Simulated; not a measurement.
Values are calculated unless marked as measured or tabulated.
All-electron atom: As4+ in [Ar] 3d10 4s1. Level of theory: Dirac Kohn-Sham, PBE, spin-unpolarised, spherical densities, point nucleus (a radial shooting solver on a logarithmic mesh with Libxc functionals).

X-ray form factor f0, the Fourier transform of the density (f0(0) = 29):

sin(theta)/lambda (1/angstrom)  f0 (electrons)
0.05                                    28.771
0.1                                     28.113
0.15                                    27.099
0.2                                     25.828
0.25                                    24.397
0.3                                     22.887
0.4                                     19.852
0.5                                     17.013
0.6                                     14.515
0.8                                     10.734
1                                        8.413
1.25                                     6.828
1.5                                      5.922
2                                        4.610

The run behind this took 0.12 s (wall time) on one thread (processor not recorded).
